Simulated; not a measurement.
cyclo-(Me2SnCH2)2 (C6H16Sn2). The state is a triplet with charge 0. Geometry PBE-D4/def2-SVP, that of the neutral singlet; atoms count from 1.

| atom | x (Å) | y (Å) | z (Å) |
| --- | --- | --- | --- |
| Sn1 | 0.8600 | -1.1551 | 0.6362 |
| C2 | 1.0493 | -3.1518 | -0.2159 |
| C3 | 2.0089 | -0.9612 | 2.4777 |
| C4 | 1.2282 | 0.4642 | -0.8162 |
| Sn5 | -0.8589 | 1.1558 | -0.6357 |
| C6 | -2.0113 | 0.9566 | -2.4745 |
| C7 | -1.0480 | 3.1549 | 0.2110 |
| C8 | -1.2265 | -0.4622 | 0.8180 |
| H9 | 2.1089 | -3.3643 | -0.4594 |
| H10 | 0.4478 | -3.2204 | -1.1433 |
| H11 | 0.6862 | -3.9117 | 0.5039 |
| H12 | 1.6124 | -1.6502 | 3.2493 |
| H13 | 1.9377 | 0.0778 | 2.8546 |
| H14 | 3.0739 | -1.2031 | 2.2925 |
| H15 | 1.9808 | 1.2076 | -0.4840 |
| H16 | 1.5010 | 0.1085 | -1.8303 |
| H17 | -1.8810 | -0.0625 | -2.8882 |
| H18 | -3.0871 | 1.1259 | -2.2712 |
| H19 | -1.6664 | 1.6949 | -3.2249 |
| H20 | -0.6565 | 3.9094 | -0.4993 |
| H21 | -2.1110 | 3.3806 | 0.4260 |
| H22 | -0.4706 | 3.2170 | 1.1541 |
| H23 | -1.4977 | -0.1056 | 1.8322 |
| H24 | -1.9802 | -1.2051 | 0.4872 |

In the def2 sets Sn takes a core potential; there is no spin–orbit coupling. At PBE0-D4/def2-TZVP a singlet of charge 0 lies 5.23 eV below the triplet at the same geometry.

Question: Estimate the Mulliken populations from the PBE0/def2-TZVP orbitals of the program.

Answer: 
| atom | charge (e) | spin (α − β) |
| --- | --- | --- |
| Sn1 | 0.52 | 0.61 |
| C2 | -0.54 | 0.01 |
| C3 | -0.54 | 0.01 |
| C4 | -0.17 | 0.37 |
| Sn5 | 0.52 | 0.61 |
| C6 | -0.54 | 0.01 |
| C7 | -0.54 | 0.01 |
| C8 | -0.76 | -0.02 |
| H9 | 0.14 | 0.02 |
| H10 | 0.13 | 0.02 |
| H11 | 0.13 | 0.03 |
| H12 | 0.13 | 0.03 |
| H13 | 0.13 | 0.02 |
| H14 | 0.14 | 0.02 |
| H15 | 0.08 | 0.07 |
| H16 | 0.08 | 0.07 |
| H17 | 0.13 | 0.02 |
| H18 | 0.13 | 0.03 |
| H19 | 0.14 | 0.02 |
| H20 | 0.14 | 0.02 |
| H21 | 0.13 | 0.03 |
| H22 | 0.13 | 0.02 |
| H23 | 0.15 | -0.01 |
| H24 | 0.15 | -0.01 |
Mulliken values depend strongly on the basis.

Question: Where does the spin sit?

Answer: Summed by element: Sn 1.21, C 0.38, H 0.40, of 2 unpaired in all. Largest on single atoms: Sn1 0.61, Sn5 0.61, C4 0.37.

Question: And the Mayer bond orders between heavy atoms (over 0.3)?

Answer: Sn1–C2 0.70 (2.18 Å); Sn1–C3 0.70 (2.18 Å); Sn1–Sn5 0.59 (3.15 Å); Sn1–C8 0.85 (2.21 Å); Sn5–C6 0.70 (2.18 Å); Sn5–C7 0.70 (2.18 Å); Sn5–C8 0.85 (2.21 Å).
